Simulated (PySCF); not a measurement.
CH4ClGaO2 (SMILES C[O][Ga]([OH])[Cl]), singlet, geometry from GFN2-xTB (such geometries of metal compounds can be far from the true shape).

Here is a job for PySCF.
```python
from pyscf import gto, scf, solvent

mol = gto.Mole()
mol.atom = '''
    Ga    0.065462    0.149326    0.092040
    Cl   -0.170087   -0.620802    2.005165
    O     0.711761    1.750236   -0.219874
    H     0.982297    2.333415    0.487767
    O    -0.391572   -0.814716   -1.307374
    C    -0.303736   -0.458986   -2.681588
    H     0.343166   -1.182049   -3.184030
    H    -1.306381   -0.502377   -3.113525
    H     0.103987    0.545296   -2.823764
'''
mol.basis = '6-31g'
mol.charge = 0
mol.spin = 0
mol.verbose = 4
mol.build()

mf = scf.RHF(mol)
mf = mf.PCM()
mf.with_solvent.method = 'SS(V)PE'
mf.with_solvent.eps = 46.826
mf.kernel()
```

Task: What does this run give for the nuclear repulsion energy, Mulliken (on the basis functions themselves) charges in atom order, HOMO-LUMO gap, number of basis functions, HOMO energy?

Result: 
```json
{
  "nuclear_repulsion_energy": "464.3786 Eh",
  "Mulliken (on the basis functions themselves) charges in atom order": "Ga1 1.48, Cl2 -0.39, O3 -1.00, H4 0.47, O5 -0.97, C6 -0.09, H7 0.17, H8 0.17, H9 0.16",
  "HOMO-LUMO gap": "14.17 eV",
  "number_of_basis_functions": "75",
  "HOMO energy": "-12.00 eV"
}
```
